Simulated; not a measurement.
Nudged elastic band run: AlBH$_{5}$NS

The input (input.yaml):

```yaml
crystal:
  periodic: [false, false, false]
  atoms:
    - { symbol: B, position_ang: [-1.813735, 0.889389, 0.039429] }
    - { symbol: S, position_ang: [-0.995359, 0.44508, 1.57006] }
    - { symbol: Al, position_ang: [0.927593, -0.46623, 0.888862] }
    - { symbol: "N", position_ang: [1.322239, -0.642377, -0.825587] }
    - { symbol: H, position_ang: [-2.895315, 1.408984, 0.131809] }
    - { symbol: H, position_ang: [-1.322916, 0.687345, -1.043264] }
    - { symbol: H, position_ang: [1.936583, -0.957248, 1.993923] }
    - { symbol: H, position_ang: [2.188931, -1.051594, -1.163849] }
    - { symbol: H, position_ang: [0.740378, -0.359649, -1.608486] }
basis:
  gaussian: { orbitals: def2-SVP }
hamiltonian:
  xc: b3lyp
neb:
  order_check: false
  images: 7
  f_tol: 0.03
  max_iterations: 42
  final_atoms:
    - { symbol: B, position_ang: [-2.13280516, 1.0244129, 0.33054931] }
    - { symbol: S, position_ang: [-1.14712122, 0.27950418, -0.9690179] }
    - { symbol: Al, position_ang: [0.65305788, -0.32831419, 0.19599933] }
    - { symbol: "N", position_ang: [2.00769768, -0.98389183, -0.7391886] }
    - { symbol: H, position_ang: [-1.75047156, 1.07777881, 1.47219101] }
    - { symbol: H, position_ang: [-3.20329084, 1.47539082, 0.01394225] }
    - { symbol: H, position_ang: [0.74322273, -0.18769312, 1.76006169] }
    - { symbol: H, position_ang: [2.0329229, -1.10433684, -1.7477663] }
    - { symbol: H, position_ang: [2.88518658, -1.29915075, -0.33387379] }
  initial_path:
    images:
      - { positions_ang: [[-1.813735, 0.889389, 0.039429], [-0.995359, 0.44508, 1.57006], [0.927593, -0.46623, 0.888862], [1.322239, -0.642377, -0.825587], [-2.895315, 1.408984, 0.131809], [-1.322916, 0.687345, -1.043264], [1.936583, -0.957248, 1.993923], [2.188931, -1.051594, -1.163849], [0.740378, -0.359649, -1.608486]] }
      - { positions_ang: [[-1.83008971, 0.87237483, 0.07869561], [-1.11419701, 0.13496468, 1.41314119], [0.8736233, -0.44889863, 0.82549338], [1.40741599, -0.70440542, -0.86921227], [-2.67767608, 1.51053847, 0.31300956], [-1.52073719, 0.75811346, -1.02690225], [1.85671522, -0.63740953, 1.94480251], [2.14504352, -1.25505933, -1.09246114], [0.94830096, -0.27651854, -1.60366961]] }
      - { positions_ang: [[-1.84644442, 0.85536066, 0.11796222], [-1.23303503, -0.17515064, 1.25622239], [0.8196536, -0.43156726, 0.76212476], [1.49259299, -0.76643383, -0.91283754], [-2.46003716, 1.61209295, 0.49421013], [-1.71855838, 0.82888191, -1.01054049], [1.77684744, -0.31757105, 1.89568203], [2.10115605, -1.45852466, -1.02107328], [1.15622391, -0.19338808, -1.59885322]] }
      - { positions_ang: [[-1.86279912, 0.83834649, 0.15722883], [-1.35187304, -0.48526595, 1.09930358], [0.76568389, -0.41423589, 0.69875614], [1.57776998, -0.82846225, -0.9564628], [-2.24239825, 1.71364742, 0.67541069], [-1.91637957, 0.89965037, -0.99417874], [1.69697967, 0.00226742, 1.84656154], [2.05726857, -1.66198999, -0.94968542], [1.36414687, -0.11025762, -1.59403683]] }
      - { positions_ang: [[-1.87915383, 0.82133232, 0.19649544], [-1.47071106, -0.79538127, 0.94238478], [0.71171419, -0.39690452, 0.63538753], [1.66294698, -0.89049066, -1.00008807], [-2.02475933, 1.81520189, 0.85661125], [-2.11420076, 0.97041883, -0.97781698], [1.61711189, 0.3221059, 1.79744106], [2.0133811, -1.86545532, -0.87829755], [1.57206983, -0.02712716, -1.58922044]] }
      - { positions_ang: [[-1.94256666, 0.87210247, 0.2300089], [-1.3898136, -0.52665991, 0.46453411], [0.69705011, -0.37975694, 0.52554048], [1.74913465, -0.91384095, -0.9348632], [-1.95618739, 1.63084612, 1.01050619], [-2.38647328, 1.09666183, -0.72987717], [1.3986396, 0.19465614, 1.78809622], [2.01826655, -1.6751757, -1.09566474], [1.90034902, -0.34513306, -1.27538378]] }
      - { positions_ang: [[-2.0059795, 0.92287261, 0.26352237], [-1.30891614, -0.25793854, -0.01331656], [0.68238604, -0.36260935, 0.41569343], [1.83532233, -0.93719124, -0.86963833], [-1.88761545, 1.44649035, 1.16440113], [-2.6587458, 1.22290483, -0.48193737], [1.18016731, 0.06720639, 1.77875137], [2.023152, -1.48489608, -1.31303193], [2.22862821, -0.66313896, -0.96154711]] }
      - { positions_ang: [[-2.06939233, 0.97364276, 0.29703584], [-1.22801868, 0.01078282, -0.49116723], [0.66772196, -0.34546177, 0.30584638], [1.92151001, -0.96054153, -0.80441347], [-1.81904351, 1.26213458, 1.31829607], [-2.93101832, 1.34914783, -0.23399756], [0.96169502, -0.06024336, 1.76940653], [2.02803745, -1.29461646, -1.53039912], [2.55690739, -0.98114485, -0.64771045]] }
      - { positions_ang: [[-2.13280516, 1.0244129, 0.33054931], [-1.14712122, 0.27950418, -0.9690179], [0.65305788, -0.32831419, 0.19599933], [2.00769768, -0.98389183, -0.7391886], [-1.75047156, 1.07777881, 1.47219101], [-3.20329084, 1.47539082, 0.01394225], [0.74322273, -0.18769312, 1.76006169], [2.0329229, -1.10433684, -1.7477663], [2.88518658, -1.29915075, -0.33387379]] }
```

Run as:

```bash
$ dft run input.yaml --threads 1 --pin off --max-ram 2048MiB --backend cpu --events-out ev --progress --plain --runs-dir out
```

Output, in part (warnings, iteration lines):

```
NEB end point (image 0): max|allowed force component| = 1.396e-2 eV/Å (the criterion of neb.relax_end_points is 1.000e-2)
NEB end point (image 8): max|allowed force component| = 2.841e-2 eV/Å (the criterion of neb.relax_end_points is 1.000e-2)
NEB iter   1: max|band force component| = 1.551e2 eV/Å  barrier→ = 35.1551 eV  barrier← = 35.1925 eV  Δτ_max = 0.2000 Å  (244 SCF iters)
NEB iter   2: max|band force component| = 7.942e1 eV/Å  barrier→ = 17.5240 eV  barrier← = 17.5614 eV  Δτ_max = 0.2000 Å  (219 SCF iters)
NEB iter   3: max|band force component| = 3.902e1 eV/Å  barrier→ = 7.7957 eV  barrier← = 7.8331 eV  Δτ_max = 0.1928 Å  (208 SCF iters)
NEB iter   4: max|band force component| = 1.549e1 eV/Å  barrier→ = 2.8719 eV  barrier← = 2.9093 eV  Δτ_max = 0.1938 Å  (210 SCF iters)
NEB iter   5: max|band force component| = 7.866e0 eV/Å  barrier→ = 1.1398 eV  barrier← = 1.1772 eV  Δτ_max = 0.2000 Å  (203 SCF iters)
NEB iter   6: max|band force component| = 3.496e0 eV/Å  barrier→ = 0.8579 eV  barrier← = 0.8953 eV  Δτ_max = 0.1993 Å  (207 SCF iters)
NEB iter   7: max|band force component| = 1.992e0 eV/Å  barrier→ = 0.7878 eV  barrier← = 0.8251 eV  Δτ_max = 0.2000 Å  (206 SCF iters)
NEB iter   8: max|band force component| = 1.253e0 eV/Å  barrier→ = 0.7007 eV  barrier← = 0.7381 eV  Δτ_max = 0.2000 Å  (200 SCF iters)
NEB iter   9: max|band force component| = 1.012e0 eV/Å  barrier→ = 0.6841 eV  barrier← = 0.7215 eV  Δτ_max = 0.1993 Å  (205 SCF iters)
NEB iter  10: max|band force component| = 1.022e0 eV/Å  barrier→ = 0.6560 eV  barrier← = 0.6934 eV  Δτ_max = 0.1014 Å  (200 SCF iters)
NEB iter  11: max|band force component| = 1.334e0 eV/Å  barrier→ = 0.5993 eV  barrier← = 0.6366 eV  Δτ_max = 0.0500 Å  (200 SCF iters)
NEB iter  12: max|band force component| = 5.735e-1 eV/Å  barrier→ = 0.5609 eV  barrier← = 0.5983 eV  Δτ_max = 0.1006 Å  (205 SCF iters)
NEB iter  13: max|band force component| = 1.195e0 eV/Å  barrier→ = 0.5066 eV  barrier← = 0.5440 eV  Δτ_max = 0.0504 Å  (203 SCF iters)
NEB iter  14: max|band force component| = 7.399e-1 eV/Å  barrier→ = 0.4997 eV  barrier← = 0.5371 eV  Δτ_max = 0.0500 Å  (203 SCF iters)
NEB iter  15: max|band force component| = 2.691e-1 eV/Å  barrier→ = 0.5049 eV  barrier← = 0.5423 eV  CI = image 5  Δτ_max = 0.1001 Å  (203 SCF iters)
NEB iter  16: max|band force component| = 2.030e-1 eV/Å  barrier→ = 0.5229 eV  barrier← = 0.5603 eV  CI = image 5  Δτ_max = 0.1001 Å  (202 SCF iters)
NEB iter  17: max|band force component| = 1.921e-1 eV/Å  barrier→ = 0.5352 eV  barrier← = 0.5726 eV  CI = image 5  Δτ_max = 0.0999 Å  (202 SCF iters)
NEB iter  18: max|band force component| = 3.468e-1 eV/Å  barrier→ = 0.5394 eV  barrier← = 0.5768 eV  CI = image 5  Δτ_max = 0.0506 Å  (203 SCF iters)
NEB iter  19: max|band force component| = 4.114e-1 eV/Å  barrier→ = 0.5389 eV  barrier← = 0.5763 eV  CI = image 5  Δτ_max = 0.0250 Å  (207 SCF iters)
NEB iter  20: max|band force component| = 2.179e-1 eV/Å  barrier→ = 0.5383 eV  barrier← = 0.5757 eV  CI = image 5  Δτ_max = 0.0251 Å  (209 SCF iters)
NEB iter  21: max|band force component| = 1.350e-1 eV/Å  barrier→ = 0.5376 eV  barrier← = 0.5750 eV  CI = image 5  Δτ_max = 0.0250 Å  (208 SCF iters)
NEB iter  22: max|band force component| = 6.974e-2 eV/Å  barrier→ = 0.5371 eV  barrier← = 0.5745 eV  CI = image 5  Δτ_max = 0.0250 Å  (194 SCF iters)
NEB iter  23: max|band force component| = 6.585e-2 eV/Å  barrier→ = 0.5359 eV  barrier← = 0.5733 eV  CI = image 5  Δτ_max = 0.0250 Å  (202 SCF iters)
NEB iter  24: max|band force component| = 6.967e-2 eV/Å  barrier→ = 0.5346 eV  barrier← = 0.5720 eV  CI = image 5  Δτ_max = 0.0125 Å  (198 SCF iters)
NEB iter  25: max|band force component| = 7.178e-2 eV/Å  barrier→ = 0.5339 eV  barrier← = 0.5713 eV  CI = image 5  Δτ_max = 0.0125 Å  (168 SCF iters)
NEB iter  26: max|band force component| = 5.508e-2 eV/Å  barrier→ = 0.5332 eV  barrier← = 0.5706 eV  CI = image 5  Δτ_max = 0.0125 Å  (169 SCF iters)
NEB iter  27: max|band force component| = 7.807e-2 eV/Å  barrier→ = 0.5324 eV  barrier← = 0.5698 eV  CI = image 5  Δτ_max = 0.0063 Å  (177 SCF iters)
NEB iter  28: max|band force component| = 6.276e-2 eV/Å  barrier→ = 0.5320 eV  barrier← = 0.5694 eV  CI = image 5  Δτ_max = 0.0063 Å  (165 SCF iters)
NEB iter  29: max|band force component| = 4.899e-2 eV/Å  barrier→ = 0.5317 eV  barrier← = 0.5690 eV  CI = image 5  Δτ_max = 0.0125 Å  (164 SCF iters)
NEB iter  30: max|band force component| = 5.308e-2 eV/Å  barrier→ = 0.5309 eV  barrier← = 0.5682 eV  CI = image 5  Δτ_max = 0.0250 Å  (170 SCF iters)
NEB iter  31: max|band force component| = 5.494e-2 eV/Å  barrier→ = 0.5292 eV  barrier← = 0.5665 eV  CI = image 5  Δτ_max = 0.0501 Å  (194 SCF iters)
NEB iter  32: max|band force component| = 6.353e-2 eV/Å  barrier→ = 0.5254 eV  barrier← = 0.5628 eV  CI = image 5  Δτ_max = 0.1003 Å  (190 SCF iters)
NEB iter  33: max|band force component| = 1.539e0 eV/Å  barrier→ = 0.5163 eV  barrier← = 0.5537 eV  CI = image 5  Δτ_max = 0.0501 Å  (197 SCF iters)
NEB iter  34: max|band force component| = 6.454e-1 eV/Å  barrier→ = 0.5111 eV  barrier← = 0.5485 eV  CI = image 5  Δτ_max = 0.1004 Å  (200 SCF iters)
NEB iter  35: max|band force component| = 1.936e0 eV/Å  barrier→ = 0.4998 eV  barrier← = 0.5372 eV  CI = image 5  Δτ_max = 0.0501 Å  (203 SCF iters)
NEB iter  36: max|band force component| = 9.368e-1 eV/Å  barrier→ = 0.4939 eV  barrier← = 0.5313 eV  CI = image 5  Δτ_max = 0.1001 Å  (207 SCF iters)
NEB iter  37: max|band force component| = 3.292e-1 eV/Å  barrier→ = 0.4827 eV  barrier← = 0.5201 eV  CI = image 5  Δτ_max = 0.1995 Å  (198 SCF iters)
NEB iter  38: max|band force component| = 5.011e-1 eV/Å  barrier→ = 0.4749 eV  barrier← = 0.5123 eV  CI = image 5  Δτ_max = 0.1000 Å  (202 SCF iters)
NEB iter  39: max|band force component| = 2.736e-1 eV/Å  barrier→ = 0.4670 eV  barrier← = 0.5043 eV  CI = image 5  Δτ_max = 0.1000 Å  (200 SCF iters)
NEB iter  40: max|band force component| = 1.174e-1 eV/Å  barrier→ = 0.4575 eV  barrier← = 0.4949 eV  CI = image 5  Δτ_max = 0.1995 Å  (202 SCF iters)
NEB iter  41: max|band force component| = 1.759e-1 eV/Å  barrier→ = 0.4452 eV  barrier← = 0.4826 eV  CI = image 5  Δτ_max = 0.1003 Å  (200 SCF iters)
NEB iter  42: max|band force component| = 9.692e-1 eV/Å  barrier→ = 0.4369 eV  barrier← = 0.4743 eV  CI = image 5  Δτ_max = 0.0503 Å  (199 SCF iters)
Error: NEB band did not converge after 42 iterations: max|band force component| = 9.69e-1 eV/Å (threshold 3.0e-2); raise `neb.max_iterations` in a new run, which can start from the last band evaluated (`neb.initial_path`, with `crystal.atoms` and `neb.final_atoms` set to its first and last images), …
```

It did not converge within its limit. The band didn't meet its force threshold, so its energies are provisional: the largest band force was still 0.97 eV/Å, and over the last iterations the top moved between 0.44 and 0.46 eV. Neighbouring images lie up to 1.9 Å apart, so the band is torn or far too coarse. Inner images lie below an end point, which means an intermediate or an end that isn't the lowest structure nearby.

Final band (atoms are numbered from 1 in the order of the input):

```json
{"image": "0", "path coordinate (Å)": "0.00", "energy (kJ/mol)": "0.0", "height of N4 over the plane of its neighbours (Å)": "0.00"}
{"image": "1", "path coordinate (Å)": "1.88", "energy (kJ/mol)": "37.1", "height of N4 over the plane of its neighbours (Å)": "0.15"}
{"image": "2", "path coordinate (Å)": "3.77", "energy (kJ/mol)": "6.6", "height of N4 over the plane of its neighbours (Å)": "0.02"}
{"image": "3", "path coordinate (Å)": "5.65", "energy (kJ/mol)": "2.1", "height of N4 over the plane of its neighbours (Å)": "0.02"}
{"image": "4", "path coordinate (Å)": "7.54", "energy (kJ/mol)": "-1.7", "height of N4 over the plane of its neighbours (Å)": "0.00"}
{"image": "5", "path coordinate (Å)": "9.42", "energy (kJ/mol)": "42.2", "height of N4 over the plane of its neighbours (Å)": "0.00"}
{"image": "6", "path coordinate (Å)": "10.25", "energy (kJ/mol)": "22.4", "height of N4 over the plane of its neighbours (Å)": "0.01"}
{"image": "7", "path coordinate (Å)": "11.09", "energy (kJ/mol)": "3.4", "height of N4 over the plane of its neighbours (Å)": "0.02"}
{"image": "8", "path coordinate (Å)": "11.87", "energy (kJ/mol)": "-3.6", "height of N4 over the plane of its neighbours (Å)": "0.00"}
```

Run time: 16 min on 1 thread of Arm Neoverse V2 (shared host), peak memory 0.17 GiB.
